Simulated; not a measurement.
All-electron atom: neutral meitnerium in [Rn] 5f14 6d6 7s2 7p1 (a chosen configuration; the ground configuration is not known).

All-electron calculation, scalar-relativistic Kohn-Sham, PBE, spin-polarised, spherical densities, point nucleus; open shells are filled with parallel spins first (spin-orbit coupling, left out, can overturn this in heavy ions). Program: a radial shooting solver on a logarithmic mesh with Libxc functionals.

Energy parts (Ry):
part                        energy
total                  -87404.3262
kinetic                114736.5961
electron-nucleus      -232176.2153
Hartree                 31333.6285
exchange-correlation    -1298.3355

Orbitals (lengths in bohr, moments of r in powers of bohr; <r^-3> diverges for s and p1/2; r(max) is where P^2 peaks):
| orbital | occ. | eigenvalue (Ry) | <r^4> | r(max) | <r^-3> |
|---|---|---|---|---|---|
| 1s up | 1 | -13203.56 | 7.250e-08 | 0.005604 | - |
| 1s down | 1 | -13203.56 | 7.250e-08 | 0.005604 | - |
| 2s up | 1 | -2652.584 | 9.008e-06 | 0.03596 | - |
| 2s down | 1 | -2652.575 | 9.007e-06 | 0.03596 | - |
| 2p up | 3 | -2017.670 | 0.00001058 | 0.03306 | 102100 |
| 2p down | 3 | -2017.662 | 0.00001058 | 0.03306 | 102100 |
| 3s up | 1 | -704.9012 | 0.0003206 | 0.1038 | - |
| 3s down | 1 | -704.8978 | 0.0003206 | 0.1038 | - |
| 3p up | 3 | -535.1563 | 0.0004642 | 0.1119 | 26560 |
| 3p down | 3 | -535.1529 | 0.0004642 | 0.1119 | 26560 |
| 3d up | 5 | -428.8088 | 0.0003717 | 0.09255 | 2419 |
| 3d down | 5 | -428.8026 | 0.0003717 | 0.09255 | 2419 |
| 4s up | 1 | -198.0021 | 0.006035 | 0.2302 | - |
| 4s down | 1 | -197.9947 | 0.006035 | 0.2302 | - |
| 4p up | 3 | -143.1610 | 0.009647 | 0.2564 | 7613 |
| 4p down | 3 | -143.1545 | 0.009646 | 0.2564 | 7613 |
| 4d up | 5 | -102.6593 | 0.01175 | 0.2591 | 651.2 |
| 4d down | 5 | -102.6514 | 0.01175 | 0.2591 | 651.2 |
| 4f up | 7 | -64.18676 | 0.01092 | 0.2189 | 152.5 |
| 4f down | 7 | -64.17927 | 0.01092 | 0.2189 | 152.5 |
| 5s up | 1 | -49.81464 | 0.08975 | 0.4610 | - |
| 5s down | 1 | -49.79673 | 0.08977 | 0.4610 | - |
| 5p up | 3 | -31.78358 | 0.1634 | 0.5266 | 2121 |
| 5p down | 3 | -31.76818 | 0.1634 | 0.5267 | 2120 |
| 5d up | 5 | -17.26039 | 0.2891 | 0.5808 | 158.0 |
| 5d down | 5 | -17.24534 | 0.2881 | 0.5809 | 158.0 |
| 5f up | 7 | -3.95221 | 0.8748 | 0.6544 | 25.19 |
| 5f down | 7 | -3.91855 | 0.8462 | 0.6541 | 25.37 |
| 6s up | 1 | -8.61706 | 1.729 | 0.9288 | - |
| 6s down | 1 | -8.54552 | 1.693 | 0.9267 | - |
| 6p up | 3 | -4.03543 | 4.629 | 1.135 | 385.8 |
| 6p down | 3 | -3.89821 | 4.512 | 1.129 | 395.5 |
| 6d up | 5 | -0.71431 | 30.79 | 1.521 | 14.96 |
| 6d down | 1 | -0.53524 | 35.39 | 1.512 | 14.91 |
| 7s up | 1 | -0.81785 | 82.35 | 2.202 | - |
| 7s down | 1 | -0.66434 | 95.92 | 2.230 | - |
| 7p up | 1 | -0.18577 | 729.8 | 3.298 | 25.85 |

The highest occupied level is 7p up at -2.528 eV. Spin moment in Bohr magnetons: 5. Summed over all electrons, <r^2> = 93.11 bohr^2, which gives a Langevin (diamagnetic) susceptibility term of -73.7 x 10^-6 cm^3/mol. The density falls to 0.001 e/bohr^3 at r = 4.82 bohr.

The calculation behind this needed 0.56 s of wall time on one thread (processor not recorded).
